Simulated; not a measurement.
Reactions of `CBC(C)=O`.

Computed with an electronic-structure code on PBE0-D4/def2-TZVP structures; ΔE is electronic, products minus reactants. CCSD(T)/CBS is the MP2 limit (def2-TZVPP, def2-QZVPP) plus CCSD(T) − MP2 in def2-TZVPP, frozen cores. This one scheme is used for every species. For Ga, Ge outer-core shells are correlated without core-valence functions, which leaves a few kJ/mol of doubt a bond. Scalar relativity is left out up to krypton. One conformer a species, not always the lowest. Close contacts that the SMILES don't draw, and that count in the energies: O···B 1.75 Å in `BC(C)=O`.

```
                                                  reaction  HF/CBS(def2) (eV)  CCSD(T)/CBS(def2) (eV)
             `CBC(C)=O` + `N[SiH3]` → `CBN[SiH3]` + `CC=O`              -1.47                   -1.40
                                 `CBC(C)=O` → `B/C=C(\C)O`               0.26                    0.22
`CBC(C)=O` + `C[BH][GaH2]` → `BC(C)=O` + `C[BH][GaH][CH3]`               0.43                    0.13
                         `CBC(C)=O` + H₂ → `BC(C)=O` + CH₄              -0.21                   -0.21
                       `CBC(C)=O` + `BS` → `BSBC` + `CC=O`              -0.81                   -0.73
                                     `CBC(C)=O` → `C=COBC`              -0.96                   -0.96
  `CBC(C)=O` + `B[CH2][GeH3]` → `C[BH][GeH3]` + `BCC(C)=O`               0.15                    0.27
                        `CBC(C)=O` + HCl → `CBCl` + `CC=O`              -1.21                   -1.05
                   `CBC(C)=O` + `CCN` → `CCNC` + `BC(C)=O`               0.91                    0.77
       `CBC(C)=O` + `OC1CCCCC1` → `CC(=O)OC1CCCCC1` + `BC`              -0.30                   -0.15
```

Largest T1 diagnostic: 0.017, for `BC(C)=O`.

Wall times of runs on species here (2 to 24 atoms): PBE0-D4/def2-TZVPP single point (23 runs), 0.05 to 11 s each on 2 to 4 threads, plus one NVIDIA H100 GPU for 2 of the runs; PBE0-D4/def2-TZVP vibrational analysis (17 runs), 0.15 s to 2.7 min each on 2 to 4 threads. They ran on various AMD EPYC, Arm Neoverse and Intel Xeon processors (where recorded). Some hosts and some GPUs were shared, and the program was a development build.
